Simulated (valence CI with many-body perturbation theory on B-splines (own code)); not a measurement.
# No⁷⁹⁺ in brief

Computed by relativistic CI+MBPT: five valence electrons over a frozen Dirac-Fock core [Ar], radial functions for each j: 7 s, 7 p, 8 d, 6 f, 4 g, 1 h, with the one-electron correlation potential Σ1, the two-electron term Σ2, the three-electron term Σ3, Breit, model QED; selected CI, second order for the rest, scaled by the run's own slope (own B-spline code, finite nucleus).

The last digits are not significant, and no measured levels were compared; by estimate large intervals hold to a few tenths of a per cent, small ones and those within an open d or f shell to about a per cent. The list stops below the first excitations out of the core. Only levels of the ground parity were solved; by the run's estimate the other parity begins above the list, which can be wrong where configurations are misplaced.

Levels are named by their leading jj configuration (3d3/2^4 stands for four electrons in 3d with j = 3/2), which in mixed levels can hold well under half, so a name can repeat and another be missing.

Rates and lifetimes use the calculated energies. Strong lines usually hold to 10 to 20 %, long lifetimes can be off by a factor of two.

Q: What is the ground level?

A: (3d3/2^4 3d5/2) J=5/2, composition 29 % 3d⁵ ²D + 21 % 3d⁵ ⁴P + 21 % 3d⁵ ²F, g = 1.199.

Q: What is the ionisation energy?

A: 10662 eV; NIST lists 10660 ± 140 eV (theoretical).

Q: How well does LS coupling describe the low levels?

A: Among the lowest 10 levels the leading LS term, summed over configurations, holds 40 % on average. For single configurations the figures are 40 % in LS and 100 % in jj coupling. Terms mix most in the J = 5/2 level at 303.82 eV, where the leading one holds 27 %.

The calculation behind this took 26 s of wall time on one thread of Arm Neoverse V2. The host was shared with other jobs.
